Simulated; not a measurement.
Exchange energies: the exact (Fock) value of the Kohn-Sham orbitals and density-functional approximations, in hartree. Species: Pt45+ [Ar] 3d10 4s2 4p3; Rg [Rn] 5f14 6d10 7s1. Calculated with a radial shooting solver on a logarithmic mesh with Libxc functionals: non-relativistic Kohn-Sham, LDA (Slater exchange, Perdew-Wang correlation), spin-polarised, spherical densities, point nucleus. Every spin shell is full or empty, so the densities are truly spherical. Functionals are evaluated on that one density, not self-consistently.

functional     Pt45+        Rg
exact       -246.396  -586.797
LDA          -234.18   -567.50
B88          -246.43   -586.95
revPBE       -245.71   -585.13
RPBE         -245.84   -585.27
PW86         -245.79   -583.77
OPTX         -249.66   -599.98
SOGGA        -240.68   -577.43
B86b         -246.32   -586.50
G96          -247.29   -589.48
revTPSS      -243.96   -581.55
MVS          -246.23   -586.82

Cost: of two timed runs behind this, the shorter took 0.24 s of wall time and the longer 0.55 s, on one thread (processor not recorded).
